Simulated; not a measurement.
A set of 12 reactions (isomerisation), with CCSD(T)/CBS values in kJ/mol:

```
                                   reaction      ΔE
                     `N=CCC=N` → `CNC1C=N1`   132.1
                          `OCCCO` → `COCOC`    54.0
       `CC1(F)C=C1[SiH3]` → `C=C1C[SiH]1CF`     0.3
                   `IC1CCC1` → `C/C=C(\C)I`   -24.4
           `FC1C=N[SiH2]1` → `C[SiH](F)C#N`  -342.2
   `C[Si](O)(F)[SiH3]` → `C[SiH2][SiH](O)F`    12.6
               `FC1[SiH2]S1` → `F[SiH2]C=S`  -143.2
            `NCN[SiH2]N` → `NC(N)(N)[SiH3]`   183.3
      `C[C]([GeH3])=[Se]` → `C=C[Se][GeH3]`   -55.3
`C#C[CH2][AlH][CH2]O` → `[AlH2][CH]1C=COC1`   -89.7
              `CB1O[SiH2]1` → `B1OC[SiH2]1`   121.6
           `[SiH3]C(Cl)Br` → `C[SiH](Cl)Br`  -342.0
```

Calculated with an electronic-structure code (gas phase, PBE0-D4/def2-TZVP geometries, no zero-point term in ΔE). CCSD(T)/CBS is the MP2 limit (def2-TZVPP, def2-QZVPP) plus CCSD(T) − MP2 in def2-TZVPP, frozen cores. Functionals use def2-TZVPP. B3LYP here is the variant with VWN-RPA as its local correlation; programs differ in this. def2 core potentials past Kr. For Br, Ge, I, Se outer-core shells are correlated without core-valence functions, which leaves a few kJ/mol of doubt a bond. Scalar relativity is left out up to krypton. One conformer a species, not always the lowest.

Problem. Give the mean, mean absolute and largest difference (level minus CCSD(T)/CBS, kJ/mol) for: PBE-D4, PBE0-D4, B3LYP-D4, ωB97X-V, ωB97M-V, B2PLYP, PBE, r2SCAN, PBE0, B3LYP, MP2/def2-TZVPP, SCS-MP2/def2-TZVPP, CCSD(T)/def2-TZVPP, HF/def2-QZVPP. (Estimate.)

Solution. The calculation gave: 
| level | mean | mean absolute | largest |
| --- | --- | --- | --- |
| PBE-D4 | 1.3 | 14.5 | 42.5 |
| PBE0-D4 | 1.2 | 12.5 | 38.0 |
| B3LYP-D4 | -0.8 | 6.3 | -14.1 |
| ωB97X-V | 0.6 | 10.8 | 24.0 |
| ωB97M-V | 0.3 | 6.0 | 15.6 |
| B2PLYP | -0.7 | 4.3 | -9.9 |
| PBE | 1.8 | 13.7 | 41.1 |
| r2SCAN | -0.9 | 10.4 | 27.3 |
| PBE0 | 1.6 | 11.6 | 37.1 |
| B3LYP | 0.0 | 7.8 | -16.7 |
| MP2/def2-TZVPP | -1.0 | 5.6 | -17.8 |
| SCS-MP2/def2-TZVPP | -1.2 | 5.5 | -18.3 |
| CCSD(T)/def2-TZVPP | -0.9 | 2.6 | 6.6 |
| HF/def2-QZVPP | -2.1 | 17.1 | -26.8 |

The largest T1 diagnostic in the set is 0.016, for `B1OC[SiH2]1` (customary mark 0.02).

CCSD(T)/CBS is a level of theory with its own doubt, and the functionals carry their triple-zeta basis error, so these figures describe this set and don't rank the functionals.

Wall times of runs on species here (7 to 14 atoms): PBE-D4/def2-TZVPP single point (24 runs), 1.1 to 20 s each on 2 to 4 threads; B3LYP-D4/def2-TZVPP single point (24 runs), 2.2 to 24 s each on 2 to 4 threads; B97M-V/def2-TZVPP single point (14 runs), 4.8 to 17 s each on 2 to 4 threads; wB97M-V/def2-TZVPP single point (24 runs), 4.5 to 49 s each on 2 to 4 threads; PBE0-D4/def2-TZVP relaxation (24 runs), 9.5 s to 2.4 min each on 2 to 4 threads, plus one NVIDIA H100 GPU for one of the runs; CCSD(T)/def2-TZVPP single point (24 runs), 7.5 s to 14 min each on 2 to 4 threads, plus one NVIDIA H100 GPU for one of the runs. They ran on various AMD EPYC, Arm Neoverse and Intel Xeon processors (where recorded). Some hosts and some GPUs were shared, and the program was a development build.
